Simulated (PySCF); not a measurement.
Radial density of Ra⁷¹⁺ (radium, charge +71)

TPSSh, [Ne] 3s2 3p5, 2P determinant. All numbers are calculated (PySCF 2.14, scalar relativity by spin-free X2C-1e, in an even-tempered Gaussian basis (17 s from 23 bohr⁻², ratio 2.5; 13 p from 30 bohr⁻², ratio 2.5; 4 d from 120 bohr⁻², ratio 2.7; 4 f from 180 bohr⁻², ratio 2.7)).

| r (bohr) | 4πr²ρ (e/bohr) | 4πr²(ρα − ρβ) |
| --- | --- | --- |
| 0.0189 | 107.0 | 2.0761 |
| 0.0317 | 139.4 | 3.3418 |
| 0.0534 | 136.4 | 0.9164 |
| 0.0898 | 57.55 | 2.4427 |
| 0.151 | 59.16 | 8.0822 |
| 0.254 | 7.682 | 1.1296 |
| 0.427 | 0.03273 | 0.0045 |

Densities and radii are taken from the X2C orbitals without a picture-change correction, which distorts them close to the nucleus.

Spin-orbit coupling, absent here, splits the open shell strongly.
